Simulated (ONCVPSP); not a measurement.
Configuration tests for actinium (Ac) (ONCV)

- Element: actinium
- Generator: ONCVPSP 4.0.1
- Type: optimised norm-conserving Vanderbilt (ONCV)
- Functional: PBE
- Relativity: scalar-relativistic
- Frozen core: [Xe] 4f14 5d10
- Valence charge: 11
- Reference configuration: 6s2 6p6 6d1 7s1.5 (charge +0.5)
- Partial waves: 6s+7s: rc 2.65 bohr, ncon 4, nbas 9, qcut 4.9 1/bohr, 2 projectors; 6p: rc 2.20 bohr, ncon 5, nbas 9, qcut 4.3 1/bohr, 2 projectors, debl 3.4 Ha; 6d: rc 4.00 bohr, ncon 4, nbas 9, qcut 4.8 1/bohr, 2 projectors, debl 3.1 Ha; f scattering state at 0.37 Ha: rc 3.20 bohr, ncon 3, nbas 6, qcut 3.1 1/bohr, 2 projectors, debl 2.8 Ha
- Local potential: polynomial inside 1.60 bohr (lpopt 5, dvloc0 0 Ha)
- Core correction: none

In the f channel the program set the typed energies aside and used -0.097, 2.703 Ha.

Energies are relative to the spin-unpolarised reference configuration 6s2 6p6 6d1 7s1.5; without spin polarisation the order of configurations can differ from experiment.

```tsv
valence configuration	charge	ΔE all-electron (eV)	error AE − PS (meV)
6s2 6p6 6d1 7s1	+1	3.721	-1.1
6s2 6p6 6d1 7s0	+2	14.971	-3.8
```

What are ΔE and the potential's error for 6s1 6p6 6d1 7s2?

ΔE = 42.946 eV all-electron; the error (AE − PS) is -136 meV.

What are ΔE and the potential's error for 6s2 6p6 6d1 7s2?

ΔE = -2.538 eV all-electron; the error (AE − PS) is +0.7 meV.

Levels in the configuration 6s2 6p6 6d1 7s2:

| level | all-electron (eV) | pseudo (eV) |
| --- | --- | --- |
| 6s | -40.588 | -40.583 |
| 6p | -20.121 | -20.122 |
| 6d | -2.252 | -2.254 |
| 7s | -3.945 | -3.945 |

Note: ghosts flagged at negative energy: s at -17.3 eV; GHOST(+) flagged for f at 58.3 eV, p at 113.9 eV, d at 116.2 eV, f at 273.7 eV, f at 573.1 eV. A true bound ghost makes a file unfit for plane-wave use.

Run time: the ONCVPSP run behind this took 4.9 s of wall time on one thread (processor not recorded).
